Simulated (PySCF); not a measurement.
# Computed data sheet: `Fc1cccnc1`

C5H4FN.
Geometry (GFN2-xTB, Å), atoms numbered from 1 in this order:
```xyz
11
C5H4FN angstrom
F      2.5695    0.2483    0.0212
C      1.2394    0.0430    0.0061
C      0.3753    1.1245    0.0327
C     -0.9829    0.8531    0.0155
C     -1.3941   -0.4719   -0.0247
N     -0.5566   -1.4942   -0.0494
C      0.7402   -1.2504   -0.0351
H      0.7610    2.1321    0.0665
H     -1.7044    1.6546    0.0338
H     -2.4438   -0.7314   -0.0368
H      1.4019   -2.1051   -0.0558
```

Among its groups: pyridine-type ring nitrogen and C–F bond.

GFN2-xTB geometry:

| Item | Value |
| --- | --- |
| Point group of the GFN2-xTB geometry | Cs |
| Rotational constants A, B, C of the GFN2-xTB geometry | 5.913, 2.649, 1.829 GHz |

PBE0/pcSseg-1 ground state and GIAO shieldings, non-relativistic (PySCF):

| Quantity | Value |
| --- | --- |
| Dipole moment | 2.05 D |
| HOMO energy | -7.72 eV |
| LUMO energy | -1.10 eV |
| HOMO–LUMO gap | 6.62 eV |
| Lowest Hirshfeld atomic charge | -0.15 e on N6 |
| Highest Hirshfeld atomic charge | +0.09 e on C2 |
| 13C chemical shifts (computed TMS as zero) by class | 169.3 (C2), 151.1 (C5), 144.5 (C7), 129.3 (C4), 128.7 (C3) ppm |
| 1H chemical shifts (computed TMS as zero) by class | 8.90 (H11), 8.79 (H10), 7.64 (H8), 7.45 (H9) ppm |
| Isotropic shieldings of nuclei other than C and H, by class | -101 (N6), 302 (F1) ppm |
| Mayer bond orders between heavy atoms | F1–C2 0.92, C2–C3 1.42, C3–C4 1.41, C4–C5 1.39, C5–N6 1.48, N6–C7 1.47, C7–C2 1.36 |

**B3LYP/pcJ-1 indirect spin-spin coupling, non-relativistic, gas phase; spin–dipole term left out for some pairs (PySCF)**

| Quantity | Value |
| --- | --- |
| Largest of the computed one-bond spin–spin couplings (means over like bonds) | 19F–13C -327.5 (F1–C2), 13C–1H +188.6 (C7–H11), 13C–1H +185.2 (C5–H10), 13C–1H +170.3 (C3–H8), 13C–1H +170.0 (C4–H9), 13C–13C +73.9 (C2–C7), 13C–13C +73.4 (C2–C3), 13C–13C +60.0 (C3–C4) Hz |

Monoisotopic mass (most abundant isotopes): 97.0328 u.

In atomic units the dipole is 0.81 e·bohr (1 au = 2.5417 D). The rotational constants make it an asymmetric top with κ = (2B − A − C)/(A − C) = -0.60, nearer the prolate limit (−1). With B = h/(8π²I), that is 505.379 GHz u Å² over I, the principal moments of inertia are 85.5, 190.8 and 276.3 u Å² (most abundant isotopes).

Wall times with 11 atoms in the input: PBE0/pcSseg-1 NMR shielding, 13 s; B3LYP/pcJ-1 indirect spin-spin coupling, 37 s. They ran on one thread (processor not recorded). This isn't a like-for-like benchmark.
